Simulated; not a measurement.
Reaction (ligand exchange at a Ge–Br bond): `[Cl][GeH2][Br]` + `OC(F)(F)F` → `FC(F)(F)[O][GeH2][Cl]` + HBr

Program: an electronic-structure code. Geometries: PBE0-D4/def2-TZVP. ΔE: electronic, gas phase. CCSD(T)/CBS adds triple-zeta CCSD(T) − MP2 to the extrapolated MP2 energy (def2 sets, frozen cores). DFT in def2-TZVPP. For Br, Ge outer-core shells are correlated without core-valence functions, which leaves a few kJ/mol of doubt a bond. Scalar relativity is left out up to krypton. One conformer a species, not always the lowest.

```tsv
species	B2PLYP energy (Eh)
`[Cl][GeH2][Br]`	-5111.77424
`OC(F)(F)F`	-413.42968
`FC(F)(F)[O][GeH2][Cl]`	-2950.81311
HBr	-2574.37376
```

(1) Work out ΔE.

Largest T1 diagnostic among the species: 0.011.

Results:

(1) ΔE = (-2950.81311) + (-2574.37376) − (-5111.77424) − (-413.42968) = 0.01705 Eh = +44.8 kJ/mol. CCSD(T)/CBS gives +43.7 kJ/mol.

In def2-TZVPP, CCSD(T) changes the Hartree–Fock value by −9.5 kJ/mol (the triples alone add −1.1 kJ/mol) and MP2 changes it by −5.6 kJ/mol. The D4 term adds −4.6 kJ/mol with B3LYP and −2.9 kJ/mol with PBE0; it sums over pairs of atoms, weighted by their polarisabilities, and B3LYP, whose exchange is more repulsive, gets the larger term.

B3LYP here is the variant with VWN-RPA as its local correlation; programs differ in this.

Wall-clock times of runs on species here (2 to 9 atoms): PBE0-D4/def2-TZVPP single point (4 runs), 0.5 to 3.3 s each on 2 threads, plus one NVIDIA H100 GPU for one of the runs; PBE0-D4/def2-TZVP vibrational analysis (3 runs), 3.5 to 70 s each on 2 threads. The processor was AMD EPYC 7R13 (where recorded). Some hosts and some GPUs were shared with other jobs. The program was a development build.
